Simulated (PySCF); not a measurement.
The numbers below are computed, except where a source is named.
C3H9Ge

The system: C3H9Ge, a small molecule (built as: Ge site whose three back bonds go to CH3, CH3, H; end group CH2); neutral, doublet. The structure, one conformer, was relaxed in the gas phase by PBE0-D3(BJ)/def2-SVP. No frequency run checks that it is a minimum.

SMILES: [CH2][GeH]([CH3])[CH3]

```xyz
13

Ge    0.233   -0.049   -0.488
C    -1.281   -1.234   -0.119
C     1.405   -0.009    1.081
C    -0.406    1.724   -0.894
H     1.027   -0.576   -1.706
H    -1.868   -0.847    0.727
H    -1.941   -1.309   -0.995
H    -0.925   -2.243    0.139
H     2.290    0.616    0.892
H     0.866    0.404    1.947
H     1.741   -1.026    1.333
H    -1.144    2.230   -0.261
H    -0.041    2.307   -1.745
```
(Å; atoms numbered from 1)

EPR values by unrestricted B3LYP, IGLO-III on C, def2-TZVP-core on Ge, pcH-1 on H (-core: s and p functions uncontracted, three tight s functions added).

Task: Predict g and the largest hyperfine couplings. Where does the spin sit?

Result: g = 2.0010, 2.0019, 2.0026. The spin sits on C4 (109 %, bonded to 1 Ge + 2 H) by Mulliken populations.
```json
{"atom": "C4", "isotope": "13C", "isotropic (MHz)": "85.3", "dipolar, principal values (MHz)": "-76.1, -75.0, 151.0"}
{"atom": "H13", "isotope": "1H", "isotropic (MHz)": "-59.3", "dipolar, principal values (MHz)": "-37.1, -0.5, 37.5"}
{"atom": "H12", "isotope": "1H", "isotropic (MHz)": "-58.3", "dipolar, principal values (MHz)": "-36.9, -0.6, 37.5"}
{"atom": "C3", "isotope": "13C", "isotropic (MHz)": "34.4", "dipolar, principal values (MHz)": "-3.4, -3.3, 6.7"}
{"atom": "C2", "isotope": "13C", "isotropic (MHz)": "19.0", "dipolar, principal values (MHz)": "-2.1, -2.0, 4.1"}
{"atom": "Ge1", "isotope": "73Ge", "isotropic (MHz)": "19.0", "dipolar, principal values (MHz)": "-1.1, -0.6, 1.8"}
```

Task: How do the isotropic couplings move with BHandHLYP?

Result: C4 85.3 to 109.1 MHz, H13 -59.3 to -69.0 MHz, H12 -58.3 to -67.5 MHz, C3 34.4 to 32.3 MHz.

Hyperfine couplings lack scalar relativity, which matters from Cu on.

The 2 runs behind this took 3.6 min in all, one thread each of Arm Neoverse V1 on a shared host, launched as `OMP_NUM_THREADS=1 python cluster_run.py task.json out`.
